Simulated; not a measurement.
Species: Ra2+. Configuration: [Xe] 4f14 5d10 6s1 6p6 7s1 (not the ground configuration). All-electron calculation, Dirac Kohn-Sham, Wu-Cohen GGA, spin-unpolarised, spherical densities, finite nucleus; Fermi nuclear charge, rms radius 5.7211 fm. Program: a radial shooting solver on a logarithmic mesh with Libxc functionals.

X-ray form factor f0, the Fourier transform of the density (f0(0) = 86):

sin(theta)/lambda (1/angstrom)  f0 (electrons)
0.05                                    84.793
0.1                                     81.707
0.15                                    77.740
0.2                                     73.579
0.25                                    69.533
0.3                                     65.727
0.4                                     58.933
0.5                                     53.067
0.6                                     47.938
0.8                                     39.637
1                                       33.391
1.25                                    27.317
1.5                                     22.580
2                                       16.640

The calculation behind this needed 0.18 s (wall time) on one thread (processor not recorded).
